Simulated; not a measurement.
Trial structure: [WCl5]+ (intended: SMILES [Cl][W+]([Cl])([Cl])([Cl])[Cl]), bond W1-Cl2 stretched by 0.5 A.

```xyz
6

W     -0.0708     0.0116     0.0400
Cl     2.1874    -0.4770    -1.3312
Cl     0.8223    -0.9422     1.8533
Cl    -0.9617     0.9777    -1.7659
Cl    -1.6885    -1.4579     0.0588
Cl    -0.2885     1.8880     1.1448
```
Charge +1, spin multiplicity 1.

### Question
Where does a relaxation with PBE0/def2-TZVP with def2 ECPs, restricted take it?

### Answer
After 5 energy evaluations the energy has fallen by 129.4 kJ/mol and the intended bonds are there. The end point (D3h): minimum.

Final geometry:
```xyz
6

W      0.0000     0.0000    -0.0001
Cl     1.8485    -0.4053    -1.1263
Cl     0.8970    -0.9649     1.8183
Cl    -0.8960     0.9651    -1.8188
Cl    -1.6277    -1.4829     0.0155
Cl    -0.2218     1.8882     1.1111
```

Spin–orbit coupling is left out, which matters for heavy atoms. Bonds are judged by distance (1.2 times the sum of covalent radii, 1.32 for bridging hydrogen, 1.5 where pieces are held stiffly; atoms across a flat four-ring of two O, N, S or halogen bridges, and doubly bridged s-block atoms, are not joined).
